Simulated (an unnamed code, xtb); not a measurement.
## Ranking isomers of C2H8BN

5 gas-phase structures of C2H8BN, from a drawn sample of its isomers (lower ones may exist). Each was relaxed with GFN2-xTB:

A. `CBNC`, a singlet
B. `CCBN`, a singlet
C. `BNCC`, a singlet
D. `BN(C)C`, a singlet
E. `CB(C)N`, a singlet

Q: Which do you expect lowest at r2SCAN-D4/def2-SVP, and how would the others follow?

A: Calculated order at r2SCAN-D4/def2-SVP: E (0.0), B (58.9), A (72.1), C (111.1), D (138.5) kJ/mol.

Energies above the lowest of each column, in kJ/mol; the last columns are at B3LYP-D3(BJ)/def2-SVP geometries and were run for some of them only (a dash: not run or not comparable):

```csv
structure,GFN2-xTB,HF/STO-3G,r2SCAN-D4/def2-SVP,B3LYP-D3(BJ)/def2-SVP,CCSD(T)/def2-SVP + ΔMP2/def2-TZVPP
E,32.9,0.0,0.0,0.0,0.0
B,31.6,44.6,58.9,52.0,52.6
A,21.4,42.2,72.1,63.8,71.7
C,2.3,73.1,111.1,–,–
D,0.0,86.8,138.5,–,–
```

CCSD(T)/def2-SVP + ΔMP2/def2-TZVPP puts E lowest of those it was run on; GFN2-xTB picks D. Flexible structures stand in one conformer each, not always the lowest. Frequencies (B3LYP-D3(BJ)/def2-SVP) were run for A, B, E alone. ΔMP2 is the change of the MP2 energy from the smaller to the larger basis.

Over these structures GFN2-xTB departs from r2SCAN-D4/def2-SVP by 52.1 kJ/mol on average once a common shift is removed. The r2SCAN-D4/def2-SVP energy: about 0.66 s on a shared host (unnamed code).

Hardware used for the timed runs behind this: 2 threads of Intel Xeon 6975P-C (Granite Rapids). The machines were shared with other jobs. The unnamed code was a development build.
